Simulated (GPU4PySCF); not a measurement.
Al2(mu-NH2)2(OMe)4 (C4H16Al2N2O4), SMILES C[O][Al]([O]C)[NH2].[O](C)[Al]([NH2])[O]C (of the two monomers; the molecule is their bridged dimer), neutral, multiplicity 1. Atoms are numbered in the order given.

```xyz
28

Al     1.3080     0.0804    -0.4701
Al    -1.3102    -0.0746     0.4711
N      0.0289     1.3185     0.3013
H     -0.2408     2.0680    -0.3281
H      0.3176     1.7444     1.1748
O      2.5757    -0.3393     0.5874
C      3.8551     0.1666     0.8507
H      4.3107     0.6327    -0.0317
H      3.8288     0.9183     1.6490
H      4.5153    -0.6421     1.1791
O      1.5710     0.5908    -2.0739
C      2.4257     0.1960    -3.1111
H      2.6284     1.0457    -3.7702
H      3.3886    -0.1769    -2.7406
H      1.9735    -0.5961    -3.7205
N     -0.0328    -1.3121    -0.3046
H     -0.3224    -1.7345    -1.1795
H      0.2374    -2.0639     0.3218
O     -1.5647    -0.5847     2.0763
C     -2.4223    -0.1979     3.1140
H     -1.9793     0.6017     3.7202
H     -3.3907     0.1613     2.7441
H     -2.6128    -1.0483     3.7760
O     -2.5835     0.3431    -0.5808
C     -3.8509    -0.1855    -0.8579
H     -4.5193     0.6105    -1.2004
H     -3.8023    -0.9417    -1.6510
H     -4.3107    -0.6531     0.0216
```
Charge 0, spin multiplicity 1.

Coordinates come from a B3LYP-D3(BJ)/def2-TZVP optimisation. The isomer is the one that the SMILES or the coordinates give; other isomers of the formula were not compared. One conformer was computed; it need not be the lowest.

Calculation: PBE0/pcSseg-1 (GPU4PySCF).

GIAO shieldings, no solvent; atoms listed in one row are averaged. δ = σ(ref) − σ: ¹⁵N against NH3 (σ = 267.4 ppm); ¹H against TMS (σ = 31.56 ppm); ¹⁷O against H2O (σ = 334.2 ppm); ¹³C against TMS (σ = 186.3 ppm), references at their B3LYP-D3(BJ)/def2-TZVP geometries, non-relativistic (references run with PySCF on processors).

```tsv
nucleus	atoms	count	δ (ppm)
¹⁵N	N3, N16	2	25.4
¹H	H8, H9, H10, H13, H14, H15, H21, H22, H23, H26, H27, H28	12	3.84
¹H	H18, H4	2	0.52
¹H	H5, H17	2	0.24
¹⁷O	O6, O11, O19, O24	4	2.9
¹³C	C7, C12, C20, C25	4	54.1
```
